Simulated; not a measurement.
The numbers below are computed, except where a source is named.
Species: Fr75+. Configuration: [Ne] 3s2 (the NIST ground configuration). Code: a radial shooting solver on a logarithmic mesh with Libxc functionals. Model: scalar-relativistic Kohn-Sham, LB94 model potential, spin-polarised, spherical densities, finite nucleus; Fermi nuclear charge, rms radius 5.6951 fm.

Unscreened Slater integrals over Kohn-Sham orbitals (eV). They are taken over the spin-up orbitals.

integral,value
"F0(3s,3s)",164.91
"F0(3s,2p)",215.07
"G1(3s,2p)",23.188
"F0(3s,2s)",212.05
"G0(3s,2s)",18.846
"F0(3s,1s)",252.17
"G0(3s,1s)",14.341
"F0(2p,2p)",441.00
"F2(2p,2p)",207.78
"F0(2p,2s)",416.34
"G1(2p,2s)",241.04
"F0(2p,1s)",603.30
"G1(2p,1s)",114.70
"F0(2s,2s)",401.38
"F0(2s,1s)",572.94
"G0(2s,1s)",61.046
"F0(1s,1s)",1763.4

Run time: the run behind this took 0.17 s on one thread (processor not recorded).
